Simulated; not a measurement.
Results of a calculation; reference values are marked as such.
All-electron atom: Lv I in [Rn] 5f14 6d10 7s2 7p(up 2.75, down 1.25) (fractional occupations, a model configuration).

Level of theory: scalar-relativistic Kohn-Sham, PBE, spin-polarised, spherical densities, point nucleus (a radial shooting solver on a logarithmic mesh with Libxc functionals).

Energy parts (eV):
total: -1412461.28
kinetic: 1997166.35
electron-nucleus: -3882784.41
Hartree: 493155.54
exchange-correlation: -19998.75

Orbitals (lengths in bohr, moments of r in powers of bohr; <r^-3> diverges for s and p1/2; r(max) is where P^2 peaks):
orbital  occ.  eigenvalue (eV)    r(max)       <r>      <r^4>  <r^-3>
1s up       1        -214645.4  0.004630  0.008997  4.720e-08       -
1s down     1        -214645.4  0.004630  0.008997  4.720e-08       -
2s up       1        -44569.49   0.03146   0.03798  5.591e-06       -
2s down     1        -44569.49   0.03146   0.03798  5.591e-06       -
2p up       3        -32101.37   0.03033   0.03967  7.705e-06  138900
2p down     3        -32101.36   0.03033   0.03967  7.705e-06  138900
3s up       1        -12044.70   0.09219   0.10000  0.0002029       -
3s down     1        -12044.69   0.09219   0.10000  0.0002029       -
3p up       3        -8746.241    0.1030    0.1118  0.0003329   37170
3p down     3        -8746.233    0.1030    0.1118  0.0003329   37170
3d up       5        -6981.848   0.08574    0.1037  0.0002728    3060
3d down     5        -6981.841   0.08574    0.1037  0.0002728    3060
4s up       1        -3511.660    0.2051    0.2135   0.003782       -
4s down     1        -3511.649    0.2051    0.2135   0.003782       -
4p up       3        -2450.763    0.2348    0.2447   0.006670   10970
4p down     3        -2450.753    0.2348    0.2447   0.006670   10970
4d up       5        -1780.731    0.2379    0.2531   0.008148   855.4
4d down     5        -1780.720    0.2379    0.2531   0.008148   855.4
4f up       7        -1177.821    0.1998    0.2393   0.007233   200.7
4f down     7        -1177.810    0.1998    0.2393   0.007233   200.7
5s up       1        -952.0759    0.4073    0.4188    0.05320       -
5s down     1        -952.0562    0.4073    0.4188    0.05320       -
5p up       3        -597.0944    0.4752    0.4929     0.1039    3220
5p down     3        -597.0768    0.4752    0.4929     0.1039    3220
5d up       5        -349.5243    0.5213    0.5531     0.1737   224.9
5d down     5        -349.5021    0.5213    0.5531     0.1736   224.9
5f up       7        -125.5180    0.5661    0.6403     0.3609   40.54
5f down     7        -125.4873    0.5660    0.6402     0.3608   40.54
6s up       1        -194.3847    0.7941    0.8349     0.8335       -
6s down     1        -194.3333    0.7941    0.8350     0.8336       -
6p up       3         -94.1745    0.9740     1.051      2.164   710.8
6p down     3         -94.1307    0.9741     1.050      2.158   710.9
6d up       5         -26.3321     1.216     1.410      8.145   33.20
6d down     5         -26.1614     1.215     1.403      7.919   33.50
7s up       1         -22.2413     1.725     1.944      26.59       -
7s down     1         -21.7064     1.717     1.930      25.86       -
7p up    2.75          -5.5359     2.507     3.031      182.9   65.05
7p down  1.25          -4.7134     2.496     3.074      202.4   64.64

The highest occupied level is 7p down at -4.713 eV. The density falls to 0.001 e/bohr^3 at r = 4.91 bohr.

Cost: the run behind this took 0.58 s of wall time on one thread (processor not recorded).
